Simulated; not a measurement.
Ideal-gas functions of C₂H₅GaGe, SMILES `C#[C][GeH2][GaH2]` at 800 K and 1 bar, from a frequency run at PBE0-D4/def2-TZVP.

Molar mass 171.4 g/mol, point group Cs (symmetry number 1), electronic degeneracy 1, moments of inertia 111.459, 342.733, 440.442 u Å². Harmonic wavenumbers (cm⁻¹, unscaled): 51, 56, 224, 244, 289, 314, 475, 507, 563, 682, 683, 705, 720, 760, 868, 1961, 1972, 2139, 2144, 2149, 3466.

Use S(trans) = R[1.5 ln M + 2.5 ln T − 1.1517]; rotational temperatures θ = 24.2544 K / I; S(rot) = R[ln(√π/σ · √(T³/θAθBθC)) + 1.5]; for each mode x = 1.438777 ν̃/T, S = R[x/(eˣ − 1) − ln(1 − e⁻ˣ)] and H = RT x/(eˣ − 1); 1 cm⁻¹ = 0.0119627 kJ/mol; R = 8.31446 J/(mol·K).

Question: By hand: the entropy, in J/(mol·K).

Answer: Translation 193.5. Rotation: θ = 0.2176, 0.0708, 0.0551 K, giving 130.0. Vibration, mode by mode: 28.18, 27.40, 15.93, 15.23, 13.85, 13.18, 9.87, 9.36, 8.56, 7.12, 7.11, 6.88, 6.72, 6.33, 5.41, 1.14, 1.12, 0.88, 0.87, 0.86, 0.12, in all 186.1. Electronic 0.0. Sum 509.6 J/(mol·K).

Question: By hand: H − E and G − E in kJ/mol, counted from the electronic energy.

Answer: Zero-point energy ½ × 20972 × 0.0119627 = 125.4; thermal vibration 67.9; translation, rotation and pV give 4 RT = 26.6. H − E = 219.9 kJ/mol, and G − E = 219.9 − 800 × 509.6/1000 = -187.8 kJ/mol.

Vibration gives 37 % of the entropy, 55.6 J/(mol·K) of it from the modes under 150 cm⁻¹: soft modes count most, and the harmonic formula is weakest for them.

Wall times of runs on this molecule (9 atoms): PBE0-D4/def2-TZVP relaxation, 83 s; PBE0-D4/def2-TZVP vibrational analysis, 2 min. They ran on 4 threads of Arm Neoverse V2. The hosts were shared with other jobs. The program was a development build.
